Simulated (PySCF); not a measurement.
PySCF input:

```python
from pyscf import gto, scf, dft

mol = gto.M(
    atom='''
    B    -0.23858232   -0.00199056   -1.32852059
    H    -0.34039407    1.05302637   -1.89939799
    H    -0.34121778   -1.05871324   -1.89608599
    C     0.01327516    0.00011076    0.07392131
    O     0.22435906    0.00187189    1.24931988
    ''',
    basis='def2-tzvpd',
    charge=-1,
    spin=0,
    verbose=4,
)

mf = dft.RKS(mol, xc='m06l').density_fit(auxbasis='def2-universal-jkfit')
mf.grids.level = 4
mf.conv_tol = 1e-9
mf.max_cycle = 100
mf.max_memory = 1500
mf.kernel()
if not mf.converged:
    mf = mf.newton()
    mf.kernel(mf.make_rdm1())
mf.analyze()
```

Problem. Predict the final energy.

Solution. -139.41503 Eh (M06-L/def2-TZVPD).

It need not be the lowest isomer of its formula. Whether it binds its extra electron was not tested at this geometry.
